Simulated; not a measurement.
All-electron atom: N III in 1s1.5 2s2 2p1 3d0.5 (fractional occupations, a model configuration). All-electron calculation, non-relativistic Kohn-Sham, r2SCAN, spin-polarised, spherical densities, point nucleus; open shells are filled with parallel spins first; meta-GGA in the generalised Kohn-Sham scheme. Program: a radial shooting solver on a logarithmic mesh with Libxc functionals.

Normalised radial functions P(r) = r R(r), r in bohr:

r,2p up
0.01454,0.0031
0.01848,0.0050
0.0233,0.0078
0.02963,0.0124
0.03736,0.0192
0.0475,0.0300
0.0599,0.0457
0.07614,0.0699
0.09603,0.1040
0.1221,0.1541
0.154,0.2208
0.1957,0.3119
0.2468,0.4220
0.3138,0.5547
0.3957,0.6947
0.503,0.8319
0.6344,0.9289
0.8064,0.9598
1.017,0.8974
1.293,0.7380
1.63,0.5264
2.073,0.3073
2.614,0.1465
3.323,0.0516
4.191,0.0134
5.327,0.0021
6.719,0.0002
8.541,0.0000
10.77,0.0000

2p up: eigenvalue -47.868 eV, 0 radial nodes, <r> = 1.02 bohr, 90 % of the charge inside 1.67 bohr.

Run time: the calculation behind this needed 0.08 s of wall time on one thread (processor not recorded).
